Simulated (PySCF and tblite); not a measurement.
C₃H₃F₂NO, numbered as in [O:1]=[CH:2]/[N:3]=[CH:4]\[CH:5]([F:6])[F:7].

Level: PBE0-D3(BJ)/pcSseg-1//GFN2-xTB, thermal terms from GFN2-xTB, symmetry numbers and mirror pairs counted. Conformers within 2.5 kcal/mol (GFN2-xTB free energy) were kept, 6 at most. GIAO shieldings: PBE0/pcSseg-1. Shifts are against TMS (¹H), TMS (¹³C), CFCl3 (¹⁹F), NH3 (¹⁵N) at the same level. (PySCF 2.14, tblite 0.8.)

(1) List the conformer-averaged shifts at 298.15 K.

(2) How do the conformers differ?

(3) Which signal moves most, for its nucleus, between 250 and 350 K through the change of populations alone?

Rotation about the C–N or B–N bond may be slow on the NMR time scale, and the averages treat it as fast. Unscaled ¹⁹F and ¹⁵N shifts at such levels can be off by tens of ppm; differences between conformers or isomers are more reliable. Shifts are unscaled: against experiment ¹³C can be off by 15 ppm or more and ¹H by 0.8 ppm.

## Answers

(1) ¹H: 9.40 (H2, 1H), 7.55 (H4, 1H), 6.43 (H5, 1H) ppm. ¹³C: 167.5 (C2), 154.4 (C4), 115.1 (C5) ppm. ¹⁹F: -152.0 (F6/F7) ppm. ¹⁵N: 416.8 (N3) ppm.

(2) Torsions listed: O1–C2–N3–C4, N3–C4–C5–F6. Of a mirror pair one member is shown.
```
conformer       shape  weight %
        1  -85°, -36°      92.4
        2   96°, -13°       7.6
```

| signal | 1 | 2 | average |
| --- | --- | --- | --- |
| H2 | 9.41 | 9.32 | 9.40 |
| H4 | 7.56 | 7.45 | 7.55 |
| H5 | 6.44 | 6.25 | 6.43 |
| C2 | 167.8 | 163.4 | 167.5 |
| C4 | 154.8 | 149.3 | 154.4 |
| C5 | 115.0 | 116.4 | 115.1 |
| F6/F7 | -152.3 | -148.7 | -152.0 |
| N3 | 417.3 | 410.8 | 416.8 |

(3) C4: 154.5 ppm at 250 K, 154.4 ppm at 298.15 K, 154.2 ppm at 350 K.


¹⁵N shifts are against a computed isolated NH3 molecule, about 20 ppm from the liquid.

Conformer gaps in pcSseg-1 on xTB geometries can be 2 kcal/mol off for S=O, P=O and other polar bonds.

Time and hardware: the calculation behind this (10 atoms in its input) took 42 s of wall time on one thread of AMD EPYC 7B13. The host was shared with other jobs, which can slow a run.
